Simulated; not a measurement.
The multiplicity was assumed; other spin states weren't computed. def2 core potentials replace the inner electrons of Os. The geometry has D6h symmetry (within 0.05 Å) and had no frequency check at the DFT level, so a distortion to lower symmetry isn't ruled out.

Species: Os@Si12 (charge 0, multiplicity 1).

These are r2SCAN-D4/def2-SVP run with values and carry that method's errors. No frequencies were computed at this level.

Input:
```yaml
crystal:
  periodic: [false, false, false]
  atoms:
    - { symbol: Os, position_ang: [0.0196, -0.0242, 0.0036] }
    - { symbol: Si, position_ang: [2.3935, -0.0032, 1.1973] }
    - { symbol: Si, position_ang: [1.179, 2.0775, 1.1908] }
    - { symbol: Si, position_ang: [-1.1676, 2.0821, 1.1959] }
    - { symbol: Si, position_ang: [-2.4036, -0.0053, 1.1889] }
    - { symbol: Si, position_ang: [-1.2047, -2.0723, 1.197] }
    - { symbol: Si, position_ang: [1.2088, -2.0791, 1.1997] }
    - { symbol: Si, position_ang: [2.4147, 0.0068, -1.2056] }
    - { symbol: Si, position_ang: [1.1974, 2.0852, -1.1812] }
    - { symbol: Si, position_ang: [-1.2035, 2.0774, -1.1905] }
    - { symbol: Si, position_ang: [-2.4096, -0.0016, -1.1917] }
    - { symbol: Si, position_ang: [-1.195, -2.0762, -1.1939] }
    - { symbol: Si, position_ang: [1.1709, -2.0669, -1.2102] }
basis:
  gaussian: { orbitals: def2-svp }
hamiltonian:
  xc: r2scan
  dispersion: d4
relax:
  max_steps: 150
```

Output:

```
Functional definition: r2SCAN
2649 factors; their error is unknown
mean field evaluation 1: about -96950.7877 eV, gradient 8.1e1 eV
mean field evaluation 2: about -96588.5363 eV, gradient 2.8e2 eV
mean field evaluation 4: about -96941.6745 eV, gradient 8.6e1 eV
mean field evaluation 8: about -96967.0376 eV, gradient 3.4e0 eV
mean field evaluation 16: about -96966.7086 eV, gradient 1.0e-1 eV
mean field evaluation 32: about -96958.2984 eV, gradient 4.8e1 eV
mean field -96966.70859281 eV, -3563.4608143902 hartree, gradient 3.4e-5 eV, S^2 0.000000; 4 other end points of the search recorded, 0 dependent functions left out
reference -96966.70860477 eV, -3563.4608148297 hartree; 92, 92 occupied and 156, 156 virtual orbitals, 2649 factors
relax step   1: F+E_penalty+E_count = -96967.08112647 eV  Δ(F+E_penalty+E_count) = +0.000e0 eV  max|allowed force component| = 6.782e-1 eV/Å  Δτ_max = 0.0000 Å  (104 SCF iters, accepted)
these checks for a lower state are left out or cut short: starts, cluster_reference, orbital_swaps, neighbouring_geometries, increment
2649 factors; their error is unknown
mean field -96966.89926423 eV, -3563.4678214353 hartree, gradient 1.9e-5 eV, S^2 0.000000; 0 other end points of the search recorded, 0 dependent functions left out
reference -96966.89927607 eV, -3563.4678218704 hartree; 92, 92 occupied and 156, 156 virtual orbitals, 2649 factors
relax step   2: F+E_penalty+E_count = -96967.27233612 eV  Δ(F+E_penalty+E_count) = -1.912e-1 eV  max|allowed force component| = 2.469e-1 eV/Å  Δτ_max = 0.0619 Å  (47 SCF iters, accepted)
these checks for a lower state are left out or cut short: starts, cluster_reference, orbital_swaps, neighbouring_geometries, increment
2649 factors; their error is unknown
mean field -96966.90463960 eV, -3563.4680189766 hartree, gradient 1.8e-5 eV, S^2 0.000000; 0 other end points of the search recorded, 0 dependent functions left out
reference -96966.90465145 eV, -3563.4680194120 hartree; 92, 92 occupied and 156, 156 virtual orbitals, 2649 factors
relax step   3: F+E_penalty+E_count = -96967.27756545 eV  Δ(F+E_penalty+E_count) = -5.229e-3 eV  max|allowed force component| = 4.076e-2 eV/Å  Δτ_max = 0.0148 Å  (41 SCF iters, accepted)
these checks for a lower state are left out or cut short: starts, cluster_reference, orbital_swaps, neighbouring_geometries, increment
2649 factors; their error is unknown
mean field evaluation 64: about -96966.9049 eV, gradient 2.1e-1 eV
mean field -96966.90501066 eV, -3563.4680326131 hartree, gradient 2.4e-5 eV, S^2 0.000000; 0 other end points of the search recorded, 0 dependent functions left out
reference -96966.90502251 eV, -3563.4680330485 hartree; 92, 92 occupied and 156, 156 virtual orbitals, 2649 factors
relax step   4: F+E_penalty+E_count = -96967.27791427 eV  Δ(F+E_penalty+E_count) = -3.488e-4 eV  max|allowed force component| = 1.303e-3 eV/Å  Δτ_max = 0.0077 Å  (41 SCF iters, accepted)
2649 factors; their error is unknown
mean field evaluation 96: about -96966.9050 eV, gradient 3.9e-5 eV
mean field -96966.90501066 eV, -3563.4680326131 hartree, gradient 2.6e-5 eV, S^2 0.000000; 3 other end points of the search recorded, 0 dependent functions left out
reference -96966.90502251 eV, -3563.4680330485 hartree; 92, 92 occupied and 156, 156 virtual orbitals, 2649 factors
Total energy: -96967.27792612 eV, -3563.4817370031 hartree
Atom 0 at     0.000004     0.000006    -0.000036 Å, force    -0.000223     0.000180     0.000202 eV/Å
Atom 1 at     2.352332    -0.002613     1.198642 Å, force     0.000360     0.000262     0.000655 eV/Å
Atom 2 at     1.178064     2.034318     1.203257 Å, force    -0.000122    -0.000466    -0.000328 eV/Å
Atom 3 at    -1.173092     2.034275     1.205956 Å, force    -0.001303     0.000820     0.000147 eV/Å
Atom 4 at    -2.350325    -0.000956     1.204292 Å, force     0.000686    -0.000123     0.000373 eV/Å
Atom 5 at    -1.174927    -2.037250     1.199935 Å, force     0.000702     0.000114    -0.000426 eV/Å
Atom 6 at     1.176340    -2.038537     1.197255 Å, force     0.000047    -0.000082    -0.000657 eV/Å
Atom 7 at     2.350236     0.001359    -1.204408 Å, force    -0.000891    -0.000070    -0.000316 eV/Å
Atom 8 at     1.174476     2.037507    -1.199830 Å, force     0.000115    -0.000538     0.000164 eV/Å
Atom 9 at    -1.176789     2.038588    -1.197135 Å, force     0.000307    -0.000762     0.000189 eV/Å
Atom 10 at    -2.352238     0.002218    -1.198753 Å, force    -0.000290     0.001075    -0.000532 eV/Å
Atom 11 at    -1.177696    -2.034513    -1.203167 Å, force     0.000191     0.000455     0.000135 eV/Å
Atom 12 at     1.173515    -2.034202    -1.205907 Å, force     0.000421    -0.000865     0.000393 eV/Å
Dipole moment:    -0.000030     0.000026     0.000041 e Å
```

Cost: about 12 core-minutes (a rough figure).
